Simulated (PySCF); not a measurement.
The numbers are results of PBE0-D4/def2-TZVP (PySCF), not measurements. Isolated molecules, 0 K electronic values unless said otherwise. One relaxed conformer stands for a flexible species; it need not be the lowest. Excitations are Tamm–Dancoff values on a coarser integration grid. The basis has no diffuse functions, so Rydberg states are missing or too high.

Reference species (SMILES): `B(OC)C` (C–B–O–C torsion 180°) (neutral, multiplicity 1).

- T1 excitation (TDA) = 6.16 eV
- S1–T1 gap (TDA) = 0.59 eV

Changed species: `C(C)BO` (C–C–B–O torsion 0°, C–B–O–H torsion 0°).

Problem. Give the shifts of the T1 excitation (TDA) and S1–T1 gap (TDA).

Solution. the T1 excitation (TDA) hardly moves; the S1–T1 gap (TDA) rises by 0.02 eV, to 0.61 eV.
